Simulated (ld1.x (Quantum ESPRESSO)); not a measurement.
**actinium (Ac): TM pseudisation with PBE, scalar-relativistic reference atom.**

| Item | Value |
| --- | --- |
| Element | actinium (Ac) |
| Generator | ld1.x (Quantum ESPRESSO) 7.5 |
| Type | norm-conserving Troullier–Martins (Kleinman–Bylander form) |
| Functional | PBE |
| Relativity | scalar-relativistic |
| Frozen core | [Rn] |
| Valence charge | 3 |
| Reference configuration | 5f0 6d1 7s0 7p0 (charge +2) |
| Partial waves | 7p (bound, empty): rc 4.20 bohr; 6d (bound): rc 3.65 bohr; 5f (bound, empty): rc 1.60 bohr; 7s (bound, empty): rc 3.20 bohr |
| Local potential | the s channel |
| Core correction | a·sin(br)/r model core, default radius (core density twice the valence density) |

* Cutoffs needed: 8 Ry and 10 Ry (the cutoffs (Ry, on a coarse ladder) from which the occupation-weighted sum of valence levels, in a spherical-Bessel basis at the reference potential, stays within 10 and 1 mRy of its value at 400 Ry) The cutoffs count occupied waves only; the empty 5f level needs 80 Ry at the loose tolerance.
* Ghost test: no extra level below or beside the all-electron valence levels (p, d, f, s tested) (spherical-Bessel basis up to 400 Ry, 20 bohr box)
* Largest excitation error: -299 meV (all-electron minus pseudo) for 5f1 6d1 7s0 7p0, out of 7 test configurations

Cost: the run behind this took 2.9 s on one thread (processor not recorded).
